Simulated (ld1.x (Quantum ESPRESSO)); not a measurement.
Am: excitation energies, all-electron against ultrasoft

- Element: Am (Z = 95)
- Generator: ld1.x (Quantum ESPRESSO) 7.5
- Type: ultrasoft
- Functional: LDA (PZ)
- Relativity: scalar-relativistic
- Frozen core: [Xe] 4f14 5d10 5f6
- Valence charge: 11
- Reference configuration: 6s2 6p6 6d1 7s1 7p0 (charge +1)
- Partial waves: 6s (bound): rcut 2.05, rcutus 2.75 bohr; 7s (bound): rcut 2.05, rcutus 2.75 bohr; 6p (bound): rcut 2.70, rcutus 3.20 bohr; 7p (bound, empty): rcut 2.70, rcutus 3.20 bohr; 6d (bound): rcut 2.10, rcutus 2.45 bohr; 6d channel at 2.8 Ry: rcut 2.10, rcutus 2.45 bohr
- Local potential: all-electron potential smoothed inside 2.55 bohr (lloc = -2)
- Core correction: none
- Augmentation charge: PSQ, radius 2.35 bohr

Energies are relative to the spin-unpolarised reference configuration 6s2 6p6 6d1 7s1 7p0; without spin polarisation the order of configurations can differ from experiment. Not all tests gave a result: test run stopped at test 5 of 9 (negative rho), 1 before it not solved. Left out of the table: 6s2 6p6 6d0 7s0 7p0 (solver errors, printed error -470 eV). The frozen-core shift is the all-electron ΔE with the core orbitals held at their reference shape minus the fully relaxed ΔE.

```
valence configuration  charge  ΔE all-electron (eV)  error AE − PS (meV)  frozen-core shift (meV)
  6s2 6p6 6d1 7s2 7p0       0                -7.273                 +6.6                     +5.3
  6s2 6p6 6d1 7s0 7p0      +2                12.954                 +2.9                      +30
  6s1 6p6 6d1 7s2 7p0      +1                52.247                 -983                      n/a
```

Levels in the configuration 6s2 6p6 6d1 7s0 7p0:

```csv
level,all-electron (eV),pseudo (eV)
6s,-68.094,-68.150
6p,-39.239,-39.299
6d,-14.739,-14.744
```

The run behind this took 3.7 s (wall time) on one thread (processor not recorded).
